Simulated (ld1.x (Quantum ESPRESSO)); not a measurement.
Pseudopotential generation for Ce: TM, PBEsol, scalar-relativistic.

ld1.x (Quantum ESPRESSO) 7.5 input, shortened:

```
&input
   title='Ce', zed=58., rel=1, dft='PBESOL', iswitch=3,
   config='[Xe] 4f1 5d1 6s0 6p0'
 /
 &inputp
   pseudotype=2, tm=.true., lloc=0,
   nlcc=.true., rcore=0.80
 /
4
5P  2  1   6.00   0.00  2.65  2.65  0.0
5D  3  2   1.00   0.00  2.15  2.15  0.0
4F  4  3   1.00   0.00  1.50  1.50  0.0
5S  1  0   2.00   0.00  2.40  2.40  0.0
 &test
   configts(1)='4f1 5s2 5p6 5d1 6s0 6p0'
 /
```

All-electron outer shells of the reference configuration (PBEsol, scalar-relativistic, ld1.x):

```tsv
shell	level (eV)	outermost node (bohr)	outermost maximum (bohr)
4p	-223.68	0.33	0.62
4d	-123.26	0.31	0.66
5s	-53.40	0.75	1.37
5p	-35.94	0.81	1.55
4f	-18.22	–	0.71
5d	-14.82	0.92	2.10
6s	-13.62	1.79	3.37
6p	-9.91	2.08	4.06
```

(1) Estimate the cutoffs (Ry, on a coarse ladder) from which the occupation-weighted sum of valence levels, in a spherical-Bessel basis at the reference potential, stays within 10 and 1 mRy of its value at 400 Ry.

(2) What does a ghost test show?

(3) Which valence shell sets the plane-wave cutoff?

(4) Tests: 4f1 5s2 5p6 5d1 6s2 6p0; 4f1 5s2 5p6 5d1 6s1 6p0; 4f1 5s2 5p6 5d0 6s0 6p0; 4f1 5s2 5p6 5d2 6s1 6p0; 4f1 5s2 5p6 5d0 6s2 6p0; 4f1 5s2 5p6 5d1.5 6s1.5 6p0; 4f1 5s2 5p6 5d1 6s1 6p1. Which has the largest error in its energy relative to the reference configuration, and how large is it?

## Answers

(1) 140 Ry and 160 Ry.

(2) No extra level below or beside the all-electron valence levels (p, d, f, s tested).

(3) 4f: its level needs 160 Ry to come within 1 mRy, against 30 Ry for 5s.

(4) 4f1 5s2 5p6 5d0 6s2 6p0, with +2462 meV (all-electron minus pseudo) on -10.71 eV.

Timing: the calculation behind this took 4.5 s on one thread (processor not recorded).
